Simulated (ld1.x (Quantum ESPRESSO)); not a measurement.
Pseudopotential generation for Th: TM, PBE, fully relativistic.

ld1.x (Quantum ESPRESSO) 7.5 was run on this input:

```
&input
   title='Th', zed=90., rel=2, dft='PBE', iswitch=3,
   config='[Rn] 5f0 6d1 7s0 7p0', rel_dist='average',
   nld=7, rlderiv=2.90, eminld=-7.0, emaxld=5.0, deld=0.02
 /
 &inputp
   pseudotype=2, tm=.true., lloc=0,
   nlcc=.true., rcore=1.20,
   file_pseudopw='Th.UPF', file_wfcaegen='ae.wfc', file_wfcncgen='nc.wfc', file_beta='beta', file_chi='chi'
 /
4
6P  2  1   6.00   0.00  2.40  2.40  0.0
6D  3  2   1.00   0.00  2.65  2.65  0.0
5F  4  3   0.00   0.00  1.80  1.80  0.0
6S  1  0   2.00   0.00  1.65  1.65  0.0
 &test
   configts(1)='5f0 6s2 6p6 6d1 7s0 7p0'
 /
```

Command:

```bash
ld1.x < Th.in > Th.out
```

Output (shortened: banner, matrices, multipoles, cross overlaps and the repeated all-electron block are left out):

```
Program LD1 v.7.5
     --------------------------- All-electron run ----------------------------

     Th
     dirac relativistic calculation

     atomic number is 90.00
     dft =PBE   lsd =0 sic =0 latt =0  beta=0.20 tr2=1.0E-14
     Exchange-correlation= PBE
                           (   1   4   3   4   0   0   0)
     mesh =1289 r(mesh) =  99.50325 a.u. xmin = -7.00 dx = 0.01250
     1 Ry =  13.60569312 eV, c = 137.03599908

     n l j   nl                  e(Ry)          e(Ha)          e(eV)
     Spin orbit split results
     1 0 0.5 1S 1( 2.00)     -8073.0660     -4036.5330   -109839.6579
     2 0 0.5 2S 1( 2.00)     -1496.6605      -748.3303    -20363.1040
     2 1 0.5 2P 1( 2.00)     -1441.8458      -720.9229    -19617.3112
     2 1 1.5 2P 1( 4.00)     -1189.3860      -594.6930    -16182.4203
     3 0 0.5 3S 1( 2.00)      -376.2568      -188.1284     -5119.2341
     3 1 0.5 3P 1( 2.00)      -351.4429      -175.7214     -4781.6236
     3 1 1.5 3P 1( 4.00)      -293.6163      -146.8081     -3994.8529
     4 0 0.5 4S 1( 2.00)       -95.8245       -47.9122     -1303.7586
     4 1 0.5 4P 1( 2.00)       -84.7379       -42.3690     -1152.9182
     4 1 1.5 4P 1( 4.00)       -69.8347       -34.9174      -950.1499
     3 2 1.5 3D 1( 4.00)      -254.1580      -127.0790     -3457.9964
     3 2 2.5 3D 1( 6.00)      -242.2998      -121.1499     -3296.6563
     5 0 0.5 5S 1( 2.00)       -22.3814       -11.1907      -304.5138
     5 1 0.5 5P 1( 2.00)       -18.1668        -9.0834      -247.1720
     5 1 1.5 5P 1( 4.00)       -14.7522        -7.3761      -200.7134
     4 2 1.5 4D 1( 4.00)       -52.1280       -26.0640      -709.2382
     4 2 2.5 4D 1( 6.00)       -49.3733       -24.6867      -671.7582
     6 0 0.5 6S 1( 2.00)        -4.9878        -2.4939       -67.8631
     5 2 1.5 5D 1( 4.00)        -8.5990        -4.2995      -116.9952
     5 2 2.5 5D 1( 6.00)        -8.0961        -4.0481      -110.1536
     4 3 2.5 4F 1( 6.00)       -26.1513       -13.0757      -355.8067
     4 3 3.5 4F 1( 8.00)       -25.4490       -12.7245      -346.2518
     6 1 0.5 6P 1( 2.00)        -3.7616        -1.8808       -51.1797
     6 1 1.5 6P 1( 4.00)        -3.1642        -1.5821       -43.0513
     5 3 2.5 5F 1( 0.00)        -1.9173        -0.9587       -26.0862
     5 3 3.5 5F 1( 0.00)        -1.8657        -0.9329       -25.3846
     6 2 1.5 6D 1( 0.40)        -1.7113        -0.8557       -23.2836
     6 2 2.5 6D 1( 0.60)        -1.6529        -0.8265       -22.4892
     7 0 0.5 7S 1( 0.00)        -1.6039        -0.8020       -21.8227
     7 1 0.5 7P 1( 0.00)        -1.2800        -0.6400       -17.4158
     7 1 1.5 7P 1( 0.00)        -1.1589        -0.5794       -15.7675
     Averaged results
     1 0     1S 1( 2.00)     -8073.0660     -4036.5330   -109839.6579
     2 0     2S 1( 2.00)     -1496.6605      -748.3303    -20363.1040
     2 1     2P 1( 6.00)     -1273.5392      -636.7696    -17327.3839
     3 0     3S 1( 2.00)      -376.2568      -188.1284     -5119.2341
     3 1     3P 1( 6.00)      -312.8918      -156.4459     -4257.1098
     4 0     4S 1( 2.00)       -95.8245       -47.9122     -1303.7586
     4 1     4P 1( 6.00)       -74.8025       -37.4012     -1017.7393
     3 2     3D 1(10.00)      -247.0431      -123.5215     -3361.1923
     5 0     5S 1( 2.00)       -22.3814       -11.1907      -304.5138
     5 1     5P 1( 6.00)       -15.8904        -7.9452      -216.1996
     4 2     4D 1(10.00)       -50.4752       -25.2376      -686.7502
     6 0     6S 1( 2.00)        -4.9878        -2.4939       -67.8631
     5 2     5D 1(10.00)        -8.2973        -4.1486      -112.8903
     4 3     4F 1(14.00)       -25.7500       -12.8750      -350.3468
     6 1     6P 1( 6.00)        -3.3634        -1.6817       -45.7608
     5 3     5F 1( 0.00)        -1.8878        -0.9439       -25.6853
     6 2     6D 1( 1.00)        -1.6763        -0.8381       -22.8070
     7 0     7S 1( 0.00)        -1.6039        -0.8020       -21.8227
     7 1     7P 1( 0.00)        -1.1993        -0.5996       -16.3170

     final scf error:  3.4E-16 reached in  26 iterations

     Etot =  -53070.282299 Ry,  -26535.141150 Ha, -722057.974917 eV

     Ekin =   64375.982425 Ry,   32187.991212 Ha,  875879.861362 eV
     Encl = -136240.698822 Ry,  -68120.349411 Ha,-1853649.139034 eV
     Eh   =   19712.277247 Ry,    9856.138623 Ha,  268199.194978 eV
     Exc  =    -917.843149 Ry,    -458.921575 Ha,  -12487.892223 eV

     normalization and overlap integrals

     s(1S/1S) =  1.000000  <r> =   0.0141  <r2> =    0.0003  r(max) =   0.0084
     s(2S/2S) =  1.000000  <r> =   0.0584  <r2> =    0.0041  r(max) =   0.0498
     s(2P/2P) =  1.000000  <r> =   0.0475  <r2> =    0.0028  r(max) =   0.0364
     s(2P/2P) =  1.000000  <r> =   0.0574  <r2> =    0.0040  r(max) =   0.0445
     s(3S/3S) =  1.000000  <r> =   0.1520  <r2> =    0.0266  r(max) =   0.1405
     s(3P/3P) =  1.000000  <r> =   0.1430  <r2> =    0.0240  r(max) =   0.1320
     s(3P/3P) =  1.000000  <r> =   0.1610  <r2> =    0.0301  r(max) =   0.1477
     s(4S/4S) =  1.000000  <r> =   0.3314  <r2> =    0.1241  r(max) =   0.3167
     s(4P/4P) =  1.000000  <r> =   0.3303  <r2> =    0.1243  r(max) =   0.3128
     s(4P/4P) =  1.000000  <r> =   0.3663  <r2> =    0.1525  r(max) =   0.3457
     s(3D/3D) =  1.000000  <r> =   0.1390  <r2> =    0.0227  r(max) =   0.1151
     s(3D/3D) =  1.000000  <r> =   0.1443  <r2> =    0.0243  r(max) =   0.1195
     s(5S/5S) =  1.000000  <r> =   0.6979  <r2> =    0.5445  r(max) =   0.6621
     s(5P/5P) =  1.000000  <r> =   0.7287  <r2> =    0.5962  r(max) =   0.6789
     s(5P/5P) =  1.000000  <r> =   0.8076  <r2> =    0.7318  r(max) =   0.7503
     s(4D/4D) =  1.000000  <r> =   0.3643  <r2> =    0.1530  r(max) =   0.3329
     s(4D/4D) =  1.000000  <r> =   0.3752  <r2> =    0.1621  r(max) =   0.3457
     s(6S/6S) =  1.000000  <r> =   1.5288  <r2> =    2.6045  r(max) =   1.4193
     s(5D/5D) =  1.000000  <r> =   0.9130  <r2> =    0.9468  r(max) =   0.8189
     s(5D/5D) =  1.000000  <r> =   0.9413  <r2> =    1.0063  r(max) =   0.8502
     s(4F/4F) =  1.000000  <r> =   0.3676  <r2> =    0.1589  r(max) =   0.2938
     s(4F/4F) =  1.000000  <r> =   0.3731  <r2> =    0.1635  r(max) =   0.2975
     s(6P/6P) =  1.000000  <r> =   1.6969  <r2> =    3.2205  r(max) =   1.5491
     s(6P/6P) =  1.000000  <r> =   1.8968  <r2> =    4.0209  r(max) =   1.7120
     s(5F/5F) =  1.000000  <r> =   1.4892  <r2> =    2.6676  r(max) =   1.1334
     s(5F/5F) =  1.000000  <r> =   1.5203  <r2> =    2.7817  r(max) =   1.1476
     s(6D/6D) =  1.000000  <r> =   2.5393  <r2> =    7.2776  r(max) =   2.2260
     s(6D/6D) =  1.000000  <r> =   2.6174  <r2> =    7.7281  r(max) =   2.2823
     s(7S/7S) =  1.000000  <r> =   3.3542  <r2> =   12.4696  r(max) =   3.1588
     s(7P/7P) =  1.000000  <r> =   3.8292  <r2> =   16.2567  r(max) =   3.5794
     s(7P/7P) =  1.000000  <r> =   4.1720  <r2> =   19.2791  r(max) =   3.9558

     ------------------------ End of All-electron run ------------------------

     --------------------- Generating NC pseudopotential ---------------------

      Generating local pot.: lloc=0, matching radius rcloc =   1.6500

      Computing core charge for nlcc:

       r > 1.21 : true rho core
       r < 1.21 : rho core = a sin(br)/r    a=  17.67  b=   2.22

      Integrated core pseudo-charge :  12.40

     Fully relativistic calculation: |psi|^2

     Wfc 6P LC norm =  0.99978081 SC norm =  0.00021903 missing  0.00000016

     Wfc 6P LC norm =  0.99982290 SC norm =  0.00017611 missing  0.00000099

     Wfc 6D LC norm =  0.99990101 SC norm =  0.00009886 missing  0.00000013

     Wfc 6D LC norm =  0.99990639 SC norm =  0.00008822 missing  0.00000539

     Wfc 5F LC norm =  0.99973339 SC norm =  0.00026659 missing  0.00000001

     Wfc 5F LC norm =  0.99974344 SC norm =  0.00025553 missing  0.00000103

      Wfc   6P  rcut= 2.399  Using Troullier-Martins method

      Wfc   6P  rcut= 2.399  Using Troullier-Martins method

      Wfc   6D  rcut= 2.652  Using Troullier-Martins method

      Wfc   6D  rcut= 2.652  Using Troullier-Martins method

      Wfc   5F  rcut= 1.822  Using Troullier-Martins method

      Wfc   5F  rcut= 1.822  Using Troullier-Martins method

     ------------------- End of pseudopotential generation -------------------

     Computing logarithmic derivative in   2.91235

       Warning: n=2, l=0 expected 1 nodes, found 0
       Setting wfc to zero for this iteration
       (This warning will only be printed once per wavefunction)

     Computing logarithmic derivative in   2.91235
     Computing the partial wave expansion
       no projector for channel:   0
     R is outside the sphere for l=    1 j= 0.50
     R is outside the sphere for l=    1 j= 1.50
     R is outside the sphere for l=    2 j= 1.50
     R is outside the sphere for l=    2 j= 2.50
     R is outside the sphere for l=    3 j= 2.50
     R is outside the sphere for l=    3 j= 3.50

     ---------------------- Testing the pseudopotential ----------------------

     Th
     dirac relativistic calculation

     atomic number is 90.00   valence charge is 12.00
     dft =PBE   lsd =0 sic =0 latt =0  beta=0.20 tr2=1.0E-14
     mesh =1289 r(mesh) =  99.50325 xmin = -7.00 dx = 0.01250

     n l  j  nl             e AE (Ry)       e PS (Ry)    De AE-PS (Ry)
     4 3 2.5 5F   1( 0.00)       -1.91730       -1.91728       -0.00002
     4 3 3.5 5F   1( 0.00)       -1.86573       -1.86574        0.00001
     1 0 0.5 6S   1( 2.00)       -4.98785       -4.98788        0.00003
     2 1 0.5 6P   1( 2.00)       -3.76164       -3.76164        0.00000
     2 1 1.5 6P   1( 4.00)       -3.16421       -3.16422        0.00001
     3 2 1.5 6D   1( 0.40)       -1.71131       -1.71131       -0.00000
     3 2 2.5 6D   1( 0.60)       -1.65292       -1.65293        0.00000
     2 0 0.5 7S   1( 0.00)       -1.60394       -0.48118       -1.12275  !
     3 1 0.5 7P   1( 0.00)       -1.28004       -1.29004        0.00999  !
     3 1 1.5 7P   1( 0.00)       -1.15889       -1.16785        0.00896  !

     eps = 1.4E-15  iter =  7

     Etot =  -53070.282299 Ry,  -26535.141150 Ha, -722057.974917 eV
     Etotps =   -91.286606 Ry,     -45.643303 Ha,   -1242.017553 eV

     Ekin =      14.865653 Ry,       7.432826 Ha,     202.257509 eV
     Encl =    -116.765543 Ry,     -58.382771 Ha,   -1588.676143 eV
     Ehrt =      39.361472 Ry,      19.680736 Ha,     535.540107 eV
     Ecxc =     -31.624953 Ry,     -15.812477 Ha,    -430.279410 eV
     (Ecc =     -21.695395 Ry,     -10.847697 Ha,    -295.180880 eV)
     Epseu=       2.876765 Ry,       1.438383 Ha,      39.140383 eV

     ---------------------- End of pseudopotential test ----------------------
```

Generation and configuration tests took about 6.1 s on one core of a shared server CPU.

Transferability test of the new file with ld1.x, input:

```
&input
   title='Th', zed=90., rel=2, dft='PBE', iswitch=2,
   config='[Rn] 5f0 6d1 7s0 7p0', rel_dist='average'
 /
 &test
   file_pseudo='Th.UPF', nconf=8,
   configts(1)='5f0 6s2 6p6 6d1 7s0 7p0',
   configts(2)='5f0 6s2 6p6 6d2 7s2 7p0',
   configts(3)='5f0 6s2 6p6 6d2 7s1 7p0',
   configts(4)='5f0 6s2 6p6 6d2 7s0 7p0',
   configts(5)='5f1 6s2 6p6 6d2 7s0 7p0',
   configts(6)='5f0 6s2 6p6 6d2 7s0 7p1',
   configts(7)='5f0 6s2 6p6 6d0 7s0 7p0',
   configts(8)='5f0 6s1 6p6 6d2 7s2 7p0'
 /
```

```bash
ld1.x < Th.test.in > Th.test.out
```

Pseudopotential blocks of its output, shortened (energy terms left out; the distinct warnings before each block abridged to one line each):

```
     Warning: n=2, l=0 expected 1 nodes, found 0
     ---------------------- Testing the pseudopotential ----------------------

     n l  j  nl             e AE (Ry)       e PS (Ry)    De AE-PS (Ry)
     4 3 2.5 5F   1( 0.00)       -1.91730       -1.91728       -0.00002
     4 3 3.5 5F   1( 0.00)       -1.86573       -1.86574        0.00001
     1 0 0.5 6S   1( 2.00)       -4.98785       -4.98788        0.00003
     2 1 0.5 6P   1( 2.00)       -3.76164       -3.76164        0.00000
     2 1 1.5 6P   1( 4.00)       -3.16421       -3.16422        0.00001
     3 2 1.5 6D   1( 0.40)       -1.71131       -1.71131       -0.00000
     3 2 2.5 6D   1( 0.60)       -1.65292       -1.65293        0.00000
     2 0 0.5 7S   1( 0.00)       -1.60394       -0.48118       -1.12275  !
     3 1 0.5 7P   1( 0.00)       -1.28004       -1.29004        0.00999  !
     3 1 1.5 7P   1( 0.00)       -1.15889       -1.16785        0.00896  !

     eps = 1.7E-16  iter =  9

     Etot =  -53070.282300 Ry,  -26535.141150 Ha, -722057.974918 eV
     Etotps =   -91.286607 Ry,     -45.643304 Ha,   -1242.017564 eV

     ---------------------- End of pseudopotential test ----------------------

          BEWARE! Errors in PS-KS equations
     Warning: n=2, l=1 expected 0 nodes, found 1
     Warning: n=3, l=2 expected 0 nodes, found 1
     Warning: n=4, l=3 expected 0 nodes, found 1
     ---------------------- Testing the pseudopotential ----------------------

     n l  j  nl             e AE (Ry)       e PS (Ry)    De AE-PS (Ry)
     4 3 2.5 5F   1( 0.00)       -0.29735       -0.29735        0.00000
     4 3 3.5 5F   1( 0.00)       -0.24943       -0.24943        0.00000
     1 0 0.5 6S   1( 2.00)       -3.35375       -4.30460        0.95085  !
     2 1 0.5 6P   1( 2.00)       -2.14150       -3.08906        0.94756  !
     2 1 1.5 6P   1( 4.00)       -1.56617       -2.50697        0.94080  !
     3 2 1.5 6D   1( 0.80)       -0.24967       -1.12232        0.87264  !
     3 2 2.5 6D   1( 1.20)       -0.21150       -1.07274        0.86124  !
     2 0 0.5 7S   1( 2.00)       -0.32477       -0.03910       -0.28568  !
     3 1 0.5 7P   1( 0.00)       -0.12563       -0.14186        0.01624  !
     3 1 1.5 7P   1( 0.00)       -0.08207       -0.03370       -0.04836  !

     eps = 8.9E-15  iter = 34

     Etot =  -53073.063199 Ry,  -26536.531600 Ha, -722095.810984 eV
     Etotps =   -92.744485 Ry,     -46.372243 Ha,   -1261.853005 eV
     dEtot_ae =      -2.780900 Ry
     dEtot_ps =      -1.457878 Ry,   Delta E=      -1.323022 Ry

     ---------------------- End of pseudopotential test ----------------------

          BEWARE! Errors in PS-KS equations
     ---------------------- Testing the pseudopotential ----------------------

     n l  j  nl             e AE (Ry)       e PS (Ry)    De AE-PS (Ry)
     4 3 2.5 5F   1( 0.00)       -0.73613       -0.95697        0.22084  !
     4 3 3.5 5F   1( 0.00)       -0.68760       -0.89388        0.20628  !
     1 0 0.5 6S   1( 2.00)       -3.79483       -4.30460        0.50977  !
     2 1 0.5 6P   1( 2.00)       -2.58240       -3.08906        0.50667  !
     2 1 1.5 6P   1( 4.00)       -2.00585       -2.50697        0.50113  !
     3 2 1.5 6D   1( 0.80)       -0.66102       -1.12232        0.46129  !
     3 2 2.5 6D   1( 1.20)       -0.61740       -1.07274        0.45535  !
     2 0 0.5 7S   1( 1.00)       -0.69482       -0.00052       -0.69430  !
     3 1 0.5 7P   1( 0.00)       -0.45508       -0.36604       -0.08904  !
     3 1 1.5 7P   1( 0.00)       -0.38695       -0.33528       -0.05167  !

     eps = 8.8E-15  iter = 53

     Etot =  -53072.556792 Ry,  -26536.278396 Ha, -722088.920967 eV
     Etotps =   -92.666815 Ry,     -46.333408 Ha,   -1260.796249 eV
     dEtot_ae =      -2.274493 Ry
     dEtot_ps =      -1.380208 Ry,   Delta E=      -0.894285 Ry

     ---------------------- End of pseudopotential test ----------------------

          ---------------------- Testing the pseudopotential ----------------------

     n l  j  nl             e AE (Ry)       e PS (Ry)    De AE-PS (Ry)
     4 3 2.5 5F   1( 0.00)       -1.23781       -1.24341        0.00560  !
     4 3 3.5 5F   1( 0.00)       -1.18836       -1.19370        0.00534  !
     1 0 0.5 6S   1( 2.00)       -4.30042       -4.30460        0.00419
     2 1 0.5 6P   1( 2.00)       -3.08595       -3.08906        0.00312
     2 1 1.5 6P   1( 4.00)       -2.50523       -2.50697        0.00174
     3 2 1.5 6D   1( 0.80)       -1.12202       -1.12232        0.00030
     3 2 2.5 6D   1( 1.20)       -1.07247       -1.07274        0.00027
     2 0 0.5 7S   1( 0.00)       -1.10076       -0.33023       -0.77053  !
     3 1 0.5 7P   1( 0.00)       -0.82312       -0.82996        0.00684  !
     3 1 1.5 7P   1( 0.00)       -0.73177       -0.73706        0.00529  !

     eps = 1.0E-17  iter = 10

     Etot =  -53071.661836 Ry,  -26535.830918 Ha, -722076.744471 eV
     Etotps =   -92.666294 Ry,     -46.333147 Ha,   -1260.789160 eV
     dEtot_ae =      -1.379537 Ry
     dEtot_ps =      -1.379687 Ry,   Delta E=       0.000150 Ry

     ---------------------- End of pseudopotential test ----------------------

          ---------------------- Testing the pseudopotential ----------------------

     n l  j  nl             e AE (Ry)       e PS (Ry)    De AE-PS (Ry)
     4 3 2.5 5F   1( 0.43)       -0.45182       -0.44867       -0.00316
     4 3 3.5 5F   1( 0.57)       -0.41030       -0.40734       -0.00296
     1 0 0.5 6S   1( 2.00)       -3.50782       -3.50716       -0.00066
     2 1 0.5 6P   1( 2.00)       -2.32631       -2.32267       -0.00364
     2 1 1.5 6P   1( 4.00)       -1.78419       -1.78447        0.00028
     3 2 1.5 6D   1( 0.80)       -0.53206       -0.53461        0.00255
     3 2 2.5 6D   1( 1.20)       -0.49697       -0.49976        0.00279
     2 0 0.5 7S   1( 0.00)       -0.61488       -0.61488        0.00000
     3 1 0.5 7P   1( 0.00)       -0.40029       -0.40177        0.00148
     3 1 1.5 7P   1( 0.00)       -0.34387       -0.34463        0.00075

     eps = 6.8E-15  iter = 13

     Etot =  -53072.465264 Ry,  -26536.232632 Ha, -722087.675667 eV
     Etotps =   -93.470671 Ry,     -46.735335 Ha,   -1271.733266 eV
     dEtot_ae =      -2.182965 Ry
     dEtot_ps =      -2.184064 Ry,   Delta E=       0.001099 Ry

     ---------------------- End of pseudopotential test ----------------------

          ---------------------- Testing the pseudopotential ----------------------

     n l  j  nl             e AE (Ry)       e PS (Ry)    De AE-PS (Ry)
     4 3 2.5 5F   1( 0.00)       -0.82369       -0.82411        0.00043
     4 3 3.5 5F   1( 0.00)       -0.77471       -0.77498        0.00027
     1 0 0.5 6S   1( 2.00)       -3.88511       -3.88454       -0.00056
     2 1 0.5 6P   1( 2.00)       -2.67145       -2.67008       -0.00137
     2 1 1.5 6P   1( 4.00)       -2.09231       -2.09034       -0.00198
     3 2 1.5 6D   1( 0.80)       -0.72972       -0.72773       -0.00199
     3 2 2.5 6D   1( 1.20)       -0.68393       -0.68205       -0.00188
     2 0 0.5 7S   1( 0.00)       -0.74661       -0.22398       -0.52262  !
     3 1 0.5 7P   1( 0.33)       -0.50216       -0.50549        0.00333
     3 1 1.5 7P   1( 0.67)       -0.43207       -0.43403        0.00195

     eps = 9.5E-15  iter = 18

     Etot =  -53072.268559 Ry,  -26536.134280 Ha, -722084.999359 eV
     Etotps =   -93.276954 Ry,     -46.638477 Ha,   -1269.097610 eV
     dEtot_ae =      -1.986260 Ry
     dEtot_ps =      -1.990347 Ry,   Delta E=       0.004087 Ry

     ---------------------- End of pseudopotential test ----------------------

          ---------------------- Testing the pseudopotential ----------------------

     n l  j  nl             e AE (Ry)       e PS (Ry)    De AE-PS (Ry)
     4 3 2.5 5F   1( 0.00)       -2.66278       -2.65528       -0.00750  !
     4 3 3.5 5F   1( 0.00)       -2.60887       -2.60175       -0.00712  !
     1 0 0.5 6S   1( 2.00)       -5.73837       -5.73331       -0.00507  !
     2 1 0.5 6P   1( 2.00)       -4.49637       -4.49269       -0.00368
     2 1 1.5 6P   1( 4.00)       -3.87763       -3.87563       -0.00200
     3 2 1.5 6D   1( 0.00)       -2.35070       -2.35044       -0.00027
     3 2 2.5 6D   1( 0.00)       -2.28309       -2.28290       -0.00019
     2 0 0.5 7S   1( 0.00)       -2.14381       -0.68414       -1.45966  !
     3 1 0.5 7P   1( 0.00)       -1.77200       -1.78631        0.01430  !
     3 1 1.5 7P   1( 0.00)       -1.61761       -1.63246        0.01484  !

     eps = 1.6E-15  iter =  9

     Etot =  -53068.292629 Ry,  -26534.146314 Ha, -722030.904068 eV
     Etotps =   -89.297064 Ry,     -44.648532 Ha,   -1214.948443 eV
     dEtot_ae =       1.989671 Ry
     dEtot_ps =       1.989544 Ry,   Delta E=       0.000127 Ry

     ---------------------- End of pseudopotential test ----------------------

          BEWARE! Errors in PS-KS equations
     Warning: n=1, l=0 expected 0 nodes, found 1
     Warning: n=3, l=1 expected 1 nodes, found 2
     ---------------------- Testing the pseudopotential ----------------------

     n l  j  nl             e AE (Ry)       e PS (Ry)    De AE-PS (Ry)
     4 3 2.5 5F   1( 0.00)       -1.05445       -1.05445        0.00000
     4 3 3.5 5F   1( 0.00)       -1.00045       -1.00045        0.00000
     1 0 0.5 6S   1( 1.00)       -4.10433       -0.00000       -4.10433  !
     2 1 0.5 6P   1( 2.00)       -2.86133       -0.00353       -2.85780  !
     2 1 1.5 6P   1( 4.00)       -2.24964       -0.00070       -2.24894  !
     3 2 1.5 6D   1( 0.80)       -0.81098       -0.00001       -0.81097  !
     3 2 2.5 6D   1( 1.20)       -0.75787       -0.00001       -0.75785  !
     2 0 0.5 7S   1( 2.00)       -0.77943       -0.00005       -0.77938  !
     3 1 0.5 7P   1( 0.00)       -0.51147       -0.51147        0.00000
     3 1 1.5 7P   1( 0.00)       -0.42977       -0.42977        0.00000

     eps = 2.8E-15  iter = 67

     Etot =  -53069.344006 Ry,  -26534.672003 Ha, -722045.208786 eV
     Etotps =   -22.110985 Ry,     -11.055492 Ha,    -300.835272 eV
     dEtot_ae =       0.938293 Ry
     dEtot_ps =      69.175623 Ry,   Delta E=     -68.237329 Ry

     ---------------------- End of pseudopotential test ----------------------
```
